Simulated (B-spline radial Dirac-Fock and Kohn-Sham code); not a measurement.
## The K-LL Auger spectrum of Fm

System: the free fermium atom in the configuration 1s2 2s2 2p6 3s2 3p6 3d10 4s2 4p6 4d10 4f14 5s2 5p6 5d10 5f12 6s2 6p6 7s2.

Input file task.json (cfg lists n, l and occupation; rrms is the nuclear radius in fm):

```json
{"items": [{
  "Z": 100,
  "q": 0,
  "cfg": [[1, 0, 2], [2, 0, 2], [2, 1, 6], [3, 0, 2], [3, 1, 6], [3, 2, 10], [4, 0, 2], [4, 1, 6], [4, 2, 10], [4, 3, 14], [5, 0, 2], [5, 1, 6], [5, 2, 10], [5, 3, 12], [6, 0, 2], [6, 1, 6], [7, 0, 2]],
  "A": 257,
  "rrms": 5.8852,
  "do": ["binding", "quiet", "double"]
}]}
```

Launch: `python xray_run.py task.json out`

Method: multi-electron Dirac-Fock with separately optimised hole states, Breit and Lamb-shift corrections added in first order. Computed with a radial finite-basis atomic code. The two-hole levels come from diagonalising the Coulomb interaction among the jj configurations; intensities are independent-particle Coulomb rates. Kinetic energies are from the vacuum level. The model has no electron correlation. Open outer shells are spectators and are not coupled to the holes. The rates lack the Breit term, which in heavy atoms raises K-L1L1 and K-L1L2. Labels follow the leading weight; the literature often keeps the label of the LS limit.

| kinetic energy (eV) | J | leading jj holes (weight) | leading LS term (weight) | intensity (%) |
| --- | --- | --- | --- | --- |
| 86370.5 | 0 | L1L1 (1.00) | ¹S0 (1.00) | 17.9 |
| 87312.4 | 1 | L1L2 (1.00) | ³P1 (0.65) | 26.6 |
| 87372.6 | 0 | L1L2 (1.00) | ³P0 (1.00) | 5.3 |
| 88133.7 | 0 | L2L2 (1.00) | ³P0 (0.66) | 2.2 |
| 93081.6 | 1 | L1L3 (1.00) | ¹P1 (0.65) | 9.6 |
| 93204.8 | 2 | L1L3 (1.00) | ³P2 (1.00) | 3.2 |
| 94016.9 | 2 | L2L3 (1.00) | ¹D2 (0.67) | 27.3 |
| 94051.5 | 1 | L2L3 (1.00) | ³P1 (1.00) | 0.3 |
| 99780.7 | 0 | L3L3 (1.00) | ¹S0 (0.66) | 0.6 |
| 99853.4 | 2 | L3L3 (1.00) | ³P2 (0.67) | 7.0 |

The strongest line, by its leading LS label ¹D2, lies at 94016.9 eV. The mean weight of the leading component is 1.00 in jj and 0.80 in LS coupling, so jj labels describe these levels better.
